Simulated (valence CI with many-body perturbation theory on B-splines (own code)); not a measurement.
The numbers below are computed, except where a source is named.
**Cm²⁵⁺: what each term of the Hamiltonian does**

Method: configuration interaction combined with many-body perturbation theory (CI+MBPT): three valence electrons over a frozen Dirac-Fock core [Xe] 4f14, radial functions for each j: 9 s, 9 p, 10 d, 8 f, 5 g, 3 h, 1 i, with the one-electron correlation potential Σ1, the two-electron term Σ2, the three-electron term Σ3, Breit, model QED; selected CI, second order for the rest (own B-spline code, finite nucleus).

No measured spectrum was set against this ion. As an estimate, terms of the open shell hold to 2 to 4 % of their energy, and close levels can change places. Only levels of the ground parity were solved; by the run's estimate the other parity begins above the list, which can be wrong where configurations are misplaced.

Each rung adds one term. CI alone is the Dirac-Coulomb CI over the frozen core; QED comes last and gives the full result, which names the levels. Energies are above (5d3/2^3) J=3/2 on the same rung, in eV.

Levels are named by their leading jj configuration (3d3/2^4 stands for four electrons in 3d with j = 3/2), which in mixed levels can hold well under half, so a name can repeat and another be missing. Letters in brackets count levels of one name in rising energy.

| Level | CI alone | + Σ1 | + Σ2 | + Σ3 | + Breit | Full |
| --- | --- | --- | --- | --- | --- | --- |
| (5d3/2^2 5d5/2) J=5/2 [a] | 12.307 | 12.473 | 12.518 | 12.529 | 12.309 | 12.344 |
| (5d3/2^2 5d5/2) J=3/2 | 13.712 | 13.875 | 13.870 | 13.898 | 13.687 | 13.721 |
| (5d3/2^2 5d5/2) J=7/2 | 14.942 | 15.114 | 15.017 | 15.008 | 14.769 | 14.804 |
| (5d3/2^2 5d5/2) J=9/2 | 15.161 | 15.331 | 15.145 | 15.148 | 14.905 | 14.940 |
| (5d3/2^2 5d5/2) J=1/2 | 15.003 | 15.168 | 15.138 | 15.162 | 14.945 | 14.980 |
| (5d3/2^2 5d5/2) J=5/2 [b] | 20.345 | 20.525 | 20.394 | 20.362 | 20.133 | 20.170 |
| (5d3/2 5d5/2^2) J=7/2 [a] | 26.866 | 27.197 | 27.275 | 27.279 | 26.839 | 26.909 |
| (5d3/2 5d5/2^2) J=9/2 | 28.117 | 28.454 | 28.431 | 28.443 | 27.984 | 28.055 |
| (5d3/2 5d5/2^2) J=3/2 [a] | 28.930 | 29.263 | 29.408 | 29.396 | 28.966 | 29.036 |
| (5d3/2 5d5/2^2) J=1/2 | 29.603 | 29.937 | 30.050 | 30.070 | 29.636 | 29.706 |
| (5d3/2 5d5/2^2) J=5/2 [a] | 30.191 | 30.517 | 30.444 | 30.407 | 29.982 | 30.050 |
| (5d3/2 5d5/2^2) J=11/2 | 30.636 | 30.975 | 30.751 | 30.751 | 30.281 | 30.351 |
| (5d3/2 5d5/2^2) J=5/2 [b] | 32.167 | 32.508 | 32.455 | 32.414 | 31.968 | 32.039 |
| (5d3/2 5d5/2^2) J=7/2 [b] | 32.536 | 32.872 | 32.693 | 32.662 | 32.214 | 32.284 |
| (5d3/2 5d5/2^2) J=3/2 [b] | 36.668 | 37.014 | 37.155 | 37.101 | 36.663 | 36.735 |
| (5d5/2^3) J=9/2 | 42.483 | 42.984 | 43.103 | 43.096 | 42.427 | 42.533 |
| (5d5/2^3) J=3/2 | 45.531 | 46.027 | 46.148 | 46.112 | 45.468 | 45.573 |
| (5d5/2^3) J=5/2 | 47.890 | 48.386 | 48.663 | 48.597 | 47.956 | 48.060 |

Q: How does the ionisation energy move along the ladder, and which term matters most?

A: CI alone 687.45, + Σ1 689.81, + Σ2 690.96, + Σ3 690.97, + Breit 690.49, + QED 690.56 eV. The largest step is Σ1, 2.35 eV. NIST lists 689 ± 4 eV (theoretical).

Cost: the run behind this needed 70 s of wall time on one thread of Arm Neoverse V2. The host was shared with other jobs, which can slow a run.
